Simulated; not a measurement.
Er, 68 electrons, occupied as [Kr] 4d10 4f13 5s2 5p5 6s2 (not the ground configuration).

Method: Dirac Kohn-Sham, LDA (Slater exchange, Perdew-Zunger correlation), spin-unpolarised, spherical densities, finite nucleus; open shells are shared between the two j in proportion to 2j + 1; Fermi nuclear charge, rms radius 5.2516 fm; computed with a radial shooting solver on a logarithmic mesh with Libxc functionals.

Energy parts (hartree):
total: -13089.2074
kinetic: 14439.8850
electron-nucleus: -32397.0855
Hartree: 5139.0420
exchange-correlation: -271.0489

Orbitals (lengths in bohr, moments of r in powers of bohr; r(90%) holds 90 % of the orbital's charge):
orbital     occ.  eigenvalue (hartree)  r(90%)
1s1/2          2             -2103.573  0.0370
2s1/2          2             -353.1801   0.134
2p1/2          2             -336.5714   0.118
2p3/2          4             -302.9135   0.128
3s1/2          2             -79.01656   0.331
3p1/2          2             -71.69948   0.323
3p3/2          4             -64.63179   0.342
3d3/2          4             -52.05200   0.314
3d5/2          6             -50.50545   0.319
4s1/2          2             -15.48147   0.732
4p1/2          2             -12.55738   0.755
4p3/2          4             -10.96417   0.801
4d3/2          4              -6.13993   0.873
4d5/2          6              -5.85120   0.890
4f5/2    5.57143              -0.07817    1.54
4f7/2    7.42857              -0.04027    1.62
5s1/2          2              -1.89567    1.83
5p1/2    1.66667              -1.11179    2.11
5p3/2    3.33333              -0.91710    2.29
6s1/2          2              -0.15023    5.86

The highest occupied level is 4f7/2 at -1.096 eV. The electron density at the nucleus is 8.692e+05 e/bohr^3. The density falls to 0.001 e/bohr^3 at r = 5.10 bohr. Summed over all electrons, <r^2> = 74.78 bohr^2, which gives a Langevin (diamagnetic) susceptibility term of -59.2 x 10^-6 cm^3/mol.

Run on one thread of a shared host, so times are rough (Intel(R) Xeon(R) Platinum 8259CL CPU @ 2.50GHz): 0.54 s of CPU time, 0.54 s wall, 40 iterations on 2440 mesh points.
